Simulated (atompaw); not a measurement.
**Scattering properties, PAW (atompaw) potential for Pb (Z = 82)**

```json
{
  "Element": "Pb (Z = 82)",
  "Generator": "atompaw 4.2.0.5",
  "Type": "PAW",
  "Functional": "PBE",
  "Relativity": "scalar-relativistic",
  "Frozen core": "[Kr] 4d10 4f14",
  "Valence charge": "22",
  "Reference configuration": "5s2 5p6 5d10 6s2 6p1 (charge +1)",
  "Partial waves": "5s (bound): rc 1.10 bohr; 6s (bound): rc 2.00 bohr; 5p (bound): rc 1.25 bohr; 6p (bound): rc 2.00 bohr; 5d (bound): rc 2.00 bohr; 5d channel at 1.7 Ry: rc 2.00 bohr",
  "Local potential": "ultrasoft scheme with l = 3 at 0 Ry, radius 1.70 bohr",
  "Core correction": "smooth core density matched at 1.70 bohr",
  "Augmentation charge": "sinc compensation charge, radius 1.45 bohr; PAW radius 2.00 bohr; waves and projectors: custom rrkj vanderbiltortho"
}
```

The phase is arctan(r·u′/u) with u = r·R(r), unwrapped; energies in Ry, scanned from -13 to 5 Ry. A pole is an energy at which the radial function vanishes at the test radius. The pseudo phase is shifted by a multiple of π to meet the all-electron one at the reference energy, and phase errors are pseudo minus all-electron; the curves can meet again beyond the range given. Levels narrower than the energy grid can be missing from the lists of poles.

| channel | radius (bohr) | reference energy (Ry) | poles, all-electron | poles, pseudo | unbroken range about the reference energy with phases within 0.05 rad | phase error 1 Ry above the reference energy (rad) |
| --- | --- | --- | --- | --- | --- | --- |
| s | 2.01 | -1.41 | -11.12, 2.97 | -11.12, 2.06 | below 1.9 | -0.013 |
| p | 2.01 | -0.72 | -6.73 | -6.73, 4.13 | below 0.7 | -0.025 |
| d | 2.01 | -2.12 | -1.41 | -1.41 | below 3.3 | -0.001 |

Phases in the p channel:

```json
{"E (Ry)": "-13.00", "all-electron": "1.417", "pseudo": "1.415"}
{"E (Ry)": "-12.52", "all-electron": "1.413", "pseudo": "1.411"}
{"E (Ry)": "-12.04", "all-electron": "1.409", "pseudo": "1.407"}
{"E (Ry)": "-11.56", "all-electron": "1.404", "pseudo": "1.402"}
{"E (Ry)": "-11.08", "all-electron": "1.399", "pseudo": "1.396"}
{"E (Ry)": "-10.60", "all-electron": "1.393", "pseudo": "1.390"}
{"E (Ry)": "-10.12", "all-electron": "1.386", "pseudo": "1.383"}
{"E (Ry)": "-9.64", "all-electron": "1.378", "pseudo": "1.375"}
{"E (Ry)": "-9.16", "all-electron": "1.368", "pseudo": "1.364"}
{"E (Ry)": "-8.68", "all-electron": "1.354", "pseudo": "1.351"}
{"E (Ry)": "-8.20", "all-electron": "1.334", "pseudo": "1.330"}
{"E (Ry)": "-7.72", "all-electron": "1.293", "pseudo": "1.288"}
{"E (Ry)": "-7.24", "all-electron": "1.116", "pseudo": "1.108"}
{"E (Ry)": "-6.76", "all-electron": "-1.543", "pseudo": "-1.543"}
{"E (Ry)": "-6.28", "all-electron": "-1.707", "pseudo": "-1.710"}
{"E (Ry)": "-5.80", "all-electron": "-1.751", "pseudo": "-1.754"}
{"E (Ry)": "-5.32", "all-electron": "-1.777", "pseudo": "-1.781"}
{"E (Ry)": "-4.84", "all-electron": "-1.800", "pseudo": "-1.803"}
{"E (Ry)": "-4.36", "all-electron": "-1.822", "pseudo": "-1.825"}
{"E (Ry)": "-3.88", "all-electron": "-1.846", "pseudo": "-1.850"}
{"E (Ry)": "-3.40", "all-electron": "-1.874", "pseudo": "-1.878"}
{"E (Ry)": "-2.92", "all-electron": "-1.908", "pseudo": "-1.911"}
{"E (Ry)": "-2.44", "all-electron": "-1.951", "pseudo": "-1.954"}
{"E (Ry)": "-1.96", "all-electron": "-2.009", "pseudo": "-2.012"}
{"E (Ry)": "-1.48", "all-electron": "-2.092", "pseudo": "-2.093"}
{"E (Ry)": "-1.00", "all-electron": "-2.217", "pseudo": "-2.218"}
{"E (Ry)": "-0.52", "all-electron": "-2.425", "pseudo": "-2.426"}
{"E (Ry)": "-0.04", "all-electron": "-2.787", "pseudo": "-2.796"}
{"E (Ry)": "0.44", "all-electron": "-3.328", "pseudo": "-3.364"}
{"E (Ry)": "0.92", "all-electron": "-3.830", "pseudo": "-3.886"}
{"E (Ry)": "1.40", "all-electron": "-4.142", "pseudo": "-4.201"}
{"E (Ry)": "1.88", "all-electron": "-4.322", "pseudo": "-4.381"}
{"E (Ry)": "2.36", "all-electron": "-4.434", "pseudo": "-4.494"}
{"E (Ry)": "2.84", "all-electron": "-4.508", "pseudo": "-4.573"}
{"E (Ry)": "3.32", "all-electron": "-4.562", "pseudo": "-4.633"}
{"E (Ry)": "3.80", "all-electron": "-4.604", "pseudo": "-4.682"}
{"E (Ry)": "4.28", "all-electron": "-4.636", "pseudo": "-4.726"}
{"E (Ry)": "4.76", "all-electron": "-4.663", "pseudo": "-4.769"}
```

Timing: the atompaw run behind this took 14 s of wall time on one thread (processor not recorded).
